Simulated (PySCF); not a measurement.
Al(Me)(OH)2(PH3) (CH₈AlO₂P), SMILES P.[CH3][Al]([OH])[OH] (of its parts, which are bonded in the computed structure), neutral, multiplicity 1.

Coordinates come from a r2SCAN-D4/def2-SVP optimisation. The structure was generated by enumeration; whether it is a known compound was not checked. The values are those of a single conformer.

Calculation: TDA-PBE/def2-SVPD (PySCF 2.14.0).

Vertical excitations. Gas-phase values at a fixed geometry.

Estimate the UV-visible absorptions. (An estimate is asked for; the answer gives what the named calculation found.)


```
state  energy (eV)  λ (nm)      f                                                                  main pairs
-----  -----------  ------  -----  --------------------------------------------------------------------------
S1            5.42     229  0.029                                                              HOMO→LUMO 98 %
S2            5.55     224  0.042                                                            HOMO→LUMO+1 95 %
S3            5.73     216  0.040                                                            HOMO→LUMO+2 86 %
S4            5.88     211  0.017                                          HOMO−1→LUMO 76 %, HOMO−2→LUMO 14 %
S5            5.90     210  0.008                                        HOMO−1→LUMO+1 49 %, HOMO−2→LUMO 48 %
S6            5.93     209  0.019  HOMO−2→LUMO 33 %, HOMO−1→LUMO+1 32 %, HOMO−2→LUMO+1 14 %, HOMO−1→LUMO 14 %
S7            6.00     207  0.002                                                          HOMO−2→LUMO+1 81 %
S8            6.10     203  0.008                                                          HOMO−1→LUMO+2 91 %
S9            6.26     198  0.028                                        HOMO→LUMO+3 49 %, HOMO−2→LUMO+2 44 %
S10           6.46     192  0.144                                        HOMO→LUMO+3 45 %, HOMO−2→LUMO+2 35 %
T1            5.21     238      0                                            HOMO→LUMO 67 %, HOMO→LUMO+1 29 %
T2            5.32     233      0                                            HOMO→LUMO+1 68 %, HOMO→LUMO 31 %
T3            5.35     232      0                                                            HOMO→LUMO+2 94 %
T4            5.70     217      0                                                            HOMO−1→LUMO 96 %
```
Triplets are in the Tamm–Dancoff approximation.
